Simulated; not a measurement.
Reactions of `C[CH2][SbH2]`.

Program: an electronic-structure code. Geometries: PBE0-D4/def2-TZVP. ΔE: electronic, gas phase. CCSD(T)/CBS is the MP2 limit (def2-TZVPP, def2-QZVPP) plus CCSD(T) − MP2 in def2-TZVPP, frozen cores. This one scheme is used for every species. Triplets are unrestricted, without spin–orbit coupling. Elements past krypton have def2 core potentials. For Ge, I, Sb, Te outer-core shells are correlated without core-valence functions, which leaves a few kJ/mol of doubt a bond. Scalar relativity is left out up to krypton. Each species was taken in one conformer, which may not be the lowest.

(1) Order these by ΔE at CCSD(T)/CBS, lowest first. (Estimate.)
A. `C[CH2][SbH2]` → `[CH2]` (triplet) + `[CH3][SbH2]`
B. `C[CH2][SbH2]` → `[CH3][SbH][CH3]`
C. `C[CH2][SbH2]` → `[SbH3]` + `C=C`
D. `C[CH2][SbH2]` + NH₃ → `[NH2][SbH2]` + `CC`
E. `C[CH2][SbH2]` + `BO[CH2][GeH3]` → `[GeH3][SbH2]` + `BOCCC`
F. `C[CH2][SbH2]` + `[CH3][AlH][TeH]` → `[SbH2][TeH]` + `C[CH2][AlH][CH3]`
G. `C[CH2][SbH2]` + HI → `[SbH2][I]` + `CC`
H. `C[CH2][SbH2]` + `S[SiH2]Cl` → `CCS[SiH2]Cl` + `[SbH3]`

Largest T1 diagnostic: 0.014, for `[SbH3]`.

## Answers

(1) G (-28.2 kcal/mol), E (-18.0 kcal/mol), B (-7.0 kcal/mol), D (+0.1 kcal/mol), H (+5.0 kcal/mol), F (+9.4 kcal/mol), C (+29.2 kcal/mol), A (+102.9 kcal/mol).

Wall times of runs on species here (2 to 14 atoms): PBE0-D4/def2-TZVPP single point (19 runs), 0.35 to 4.3 s each; PBE0-D4/def2-TZVP vibrational analysis (16 runs), 1.9 s to 3 min each. They ran on 2 to 4 threads of various AMD EPYC, Arm Neoverse and Intel Xeon processors (where recorded). Some hosts were shared, and the program was a development build.
